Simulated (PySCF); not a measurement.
The PySCF input:
```python
from pyscf import gto, scf, dft

mol = gto.Mole()
mol.atom = '''
    C     0.01087352    0.76232142   -0.35451736
    O     0.03604346    0.06301074    0.80368470
    C     0.04678985   -0.68289431   -0.41305190
    H    -0.76746590    1.46394712   -0.59035908
    H    -0.84981573   -1.26718433   -0.59441867
    H     0.98295372   -1.17741137   -0.63928419
'''
mol.basis = '3-21g'
mol.spin = 1
mol.verbose = 4
mol.build()

mf = dft.UKS(mol)
mf.xc = 'r2scan'
mf.kernel()
```

Problem. What Mulliken (on the basis functions themselves) charges in atom order does R2SCAN/3-21G run with PySCF give?

Solution. C1 0.03, O2 -0.45, C3 -0.28, H4 0.22, H5 0.24, H6 0.25

Problem. What <S^2> does R2SCAN/3-21G give?

Solution. 0.753

Problem. Give the nuclear repulsion energy at the level R2SCAN/3-21G.

Solution. 69.4291 Eh

Problem. Estimate the number of basis functions that R2SCAN/3-21G returns for this input.

Solution. 33

These values belong to the state on which the SCF converged, which isn't shown to be the lowest.
